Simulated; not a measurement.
Coupled-cluster diagnostics for nido-2,3-C2B4H8 (SiH3 for H, site a on B) (C₂H₁₀B₄Si).

Geometry of the singlet (PBE-D4/def2-SVP):

```xyz
17

B     0.6479    0.3089   -0.0148
B    -1.5490   -1.1203   -0.9384
B     0.0612   -1.3787   -0.2016
B    -0.9977   -0.1801    0.4852
C    -0.5291    1.1420   -0.5553
C    -1.6608    0.4064   -1.0285
Si    2.2024    0.9590    1.0794
H    -0.6469    2.2113   -0.3147
H     3.4302    1.1893    0.2318
H     2.5946   -0.0063    2.1693
H     1.8543    2.2751    1.7306
H    -2.4214   -1.9470   -1.0438
H     0.5339   -2.3891    0.2542
H    -1.5041   -0.1079    1.5754
H    -2.6285    0.9223   -1.1401
H     1.0326   -0.6681   -0.8382
H    -0.4194   -1.6169   -1.4503
```

Correlated methods freeze 11 core orbitals. Another isomer (singlet) lies 0.04 eV lower at PBE0-D4/def2-TZVP; other spin states weren't run for this one.

Estimate the CCSD(T) correlation energy, the shares of MP2 and (T), T1 and the reference's ⟨S²⟩ for: charge 0, singlet, own geometry in def2-SVP; and the rough time on 4 threads of Arm Neoverse V1 on a shared host.


```tsv
state	basis	correlation (eV)	MP2 share (%)	(T) share (%)	T1	⟨S²⟩ (pure)	wall time
charge 0, singlet, own geometry	def2-SVP	-23.780	88.1	4.1	0.011	0.00 (0.00)	28 s
```
Customary marks for T1 are 0.02 (closed shells), 0.045 (open shells) and about 0.05 (3d metals). T1 stays under 0.02 throughout.
